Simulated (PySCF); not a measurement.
Part of a log for AlMe2(dmap), `CC1C[N](C)(C)->[Al]([CH3])([CH3])[O]1`: ground state, then the species with a core hole.

Level of theory: PySCF 2.14.0, delta-SCF UKS SCAN, pcX-2 on the ionised atom, pcseg-1 elsewhere, spin-free X2C. The program numbers atoms from 0. The cycles run on a coarse integration grid; for E(ground) and E(ion) the exchange–correlation energy is redone on a finer one, so they differ from the last cycle, and only they enter the binding energy.

```
ground state, core basis on atom 10 (C), 265 functions
  cycle   1  E = -650.36982788  |g| = 9.38e-02
  cycle   2  E = -650.36694462  |g| = 1.44e-01
  cycle   3  E = -650.37075593  |g| = 2.19e-02
  cycle   4  E = -650.37084805  |g| = 3.62e-03
  cycle   5  E = -650.37085078  |g| = 9.24e-04
  cycle   6  E = -650.37085276  |g| = 2.65e-04
  E(ground) = -650.42607103 Eh
hole in C 1s of atom 10
  cycle   1  E = -639.07747488  |g| = 1.52e+00
  cycle   2  E = -635.91686560  |g| = 2.72e+00
  cycle   3  E = -639.33036258  |g| = 8.24e-01
  cycle   4  E = -639.56720045  |g| = 4.69e-01
  ...
  cycle  10  E = -639.64965204  |g| = 1.25e-03
  cycle  11  E = -639.64965462  |g| = 5.94e-04
  cycle  12  E = -639.64965523  |g| = 2.19e-04
  E(ion) = -639.70434644 Eh   <S^2> = 0.7729   hole on atom = 1.000
```

Q: What is the C 1s binding energy of atom 10?

A: (-639.704346 − (-650.426071)) Eh × 27.2114 eV/Eh = 291.75 eV, for the carbon bonded to 2 C, O and H.

```
ground state, core basis on atom 13 (N), 265 functions
  cycle   1  E = -650.37862070  |g| = 7.37e-02
  cycle   2  E = -650.37858320  |g| = 2.18e-02
  cycle   3  E = -650.37856854  |g| = 2.34e-02
  cycle   4  E = -650.37869923  |g| = 2.06e-03
  cycle   5  E = -650.37870044  |g| = 7.09e-04
  cycle   6  E = -650.37870092  |g| = 1.19e-04
  E(ground) = -650.43285701 Eh
hole in N 1s of atom 13
  cycle   1  E = -634.73012042  |g| = 1.88e+00
  cycle   2  E = -631.45601533  |g| = 3.03e+00
  cycle   3  E = -635.12340623  |g| = 8.08e-01
  cycle   4  E = -635.36141469  |g| = 4.74e-01
  ...
  cycle   8  E = -635.45304144  |g| = 3.81e-03
  cycle   9  E = -635.45304851  |g| = 1.53e-03
  cycle  10  E = -635.45304990  |g| = 4.86e-04
  E(ion) = -635.50627568 Eh   <S^2> = 0.7671   hole on atom = 1.000
```

Q: What is the N 1s binding energy of atom 13?

A: (-635.506276 − (-650.432857)) Eh × 27.2114 eV/Eh = 406.17 eV, for the nitrogen bonded to Al and 3 C.

```
ground state, core basis on atom 1 (C), 265 functions
  cycle   1  E = -650.36726111  |g| = 5.84e-02
  cycle   2  E = -650.36722009  |g| = 2.22e-02
  cycle   3  E = -650.36721143  |g| = 2.34e-02
  cycle   4  E = -650.36734139  |g| = 3.41e-03
  cycle   5  E = -650.36734207  |g| = 8.42e-04
  cycle   6  E = -650.36734312  |g| = 1.97e-04
  E(ground) = -650.42302947 Eh
hole in C 1s of atom 1
  cycle   1  E = -639.18147974  |g| = 1.50e+00
  cycle   2  E = -638.65689566  |g| = 1.71e+00
  cycle   3  E = -639.71437395  |g| = 3.14e-01
  cycle   4  E = -639.73941637  |g| = 1.87e-01
  ...
  cycle   9  E = -639.75399001  |g| = 1.01e-03
  cycle  10  E = -639.75399193  |g| = 5.80e-04
  cycle  11  E = -639.75399151  |g| = 1.70e-04
  E(ion) = -639.80888179 Eh   <S^2> = 0.7669   hole on atom = 1.000
```

Q: What is the C 1s binding energy of atom 1?

A: (-639.808882 − (-650.423029)) Eh × 27.2114 eV/Eh = 288.83 eV, for the carbon bonded to Al and 3 H.

The ground state is recomputed for each atom, because the flexible core basis sits on the ionised atom alone; energies of different blocks can't be mixed. Isolated species at its PBE0-D3(BJ)/def2-SVP geometry (one conformer only).
Labels such as C1 count atoms from 1, the log's own numbers from 0.

The PySCF run behind this (28 atoms in its input) took 3.2 min (wall time) on 2 threads of Intel Xeon Platinum 8259CL, with a peak memory of 1.5 GiB. The host was shared with other jobs.
